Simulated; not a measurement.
Reaction (redistribution): `N[SiH2]C[SeH]` + `[SH][AlH][Br]` → `S[SiH2]C[SeH]` + `[NH2][AlH][Br]`

Computed with an electronic-structure code on PBE0-D4/def2-TZVP structures; ΔE is electronic, products minus reactants. CCSD(T)/CBS is the MP2 limit (def2-TZVPP, def2-QZVPP) plus CCSD(T) − MP2 in def2-TZVPP, frozen cores. DFT in def2-TZVPP. For Br, Se outer-core shells are correlated without core-valence functions, which leaves a few kJ/mol of doubt a bond. Scalar relativity is left out up to krypton. One conformer a species, not always the lowest.

(1) Is it downhill or uphill in electronic energy at CCSD(T)/CBS, and by how much? (An estimate is asked.)

(2) What do these levels give: ωB97X-V, ωB97M-V, PBE0, SCS-MP2/def2-TZVPP, HF/CBS(def2), CCSD/CBS(def2)? (Estimate.)

Largest T1 diagnostic among the species: 0.010.

## Answers

(1) Computed: Uphill: ΔE = +15.0 kJ/mol.

(2) Computed: ωB97X-V 14.4, ωB97M-V 15.3, PBE0 14.6, SCS-MP2/def2-TZVPP 13.5, HF/CBS(def2) 16.2, CCSD/CBS(def2) 15.1 kJ/mol.

Wall times of runs on species here (5 to 11 atoms): PBE0-D4/def2-TZVPP single point (4 runs), 1.8 to 4 s each; CCSD(T)/def2-TZVPP single point (4 runs), 18 s to 3.3 min each. They ran on 2 to 4 threads of Arm Neoverse V1 (where recorded). Some hosts were shared, so the times are rough. The program was a development build.
